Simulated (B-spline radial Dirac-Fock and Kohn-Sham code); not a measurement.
Rf⁸⁰⁺: scattering cross sections and density moments

System: rutherfordium as Rf⁸⁰⁺, configuration [Ar] 3d6 (predicted ground configuration).

Calculated with a B-spline atomic structure program, using relativistic Hartree-Fock (Dirac-Fock) wave functions, averaged over the configuration.

* Sum of ⟨r⟩: 2.020 bohr
* Sum of ⟨r²⟩: 0.2441 bohr²
* Sum of ⟨1/r⟩: 749.41 per bohr
* Langevin diamagnetic susceptibility: -0.193 × 10⁻⁶ cm³/mol
* Lamb shielding (α²/3)Σ⟨1/r⟩: 13300 ppm

Coherent scattering is the Thomson cross section weighted by f₀², without anomalous dispersion; incoherent scattering is Klein-Nishina weighted by S. The Lamb formula is the non-relativistic shielding expression. Electron correlation is left out. A dash stands where the photon energy is too low for the impulse approximation behind that column.

| hν (keV) | coherent (b) | incoherent (b) | incoherent per electron (b) |
| --- | --- | --- | --- |
| 1 | 383.0 | – | – |
| 17.4793 | 332.6 | – | – |
| 20 | 319.3 | – | – |
| 30 | 262.4 | – | – |
| 50 | 166.5 | – | – |
| 100 | 69.30 | 6.224 | 0.259 |
| 500 | 5.122 | 6.185 | 0.258 |
| 1000 | 1.434 | 4.820 | 0.201 |

Incoherent scattering overtakes coherent scattering between 100 and 500 keV.
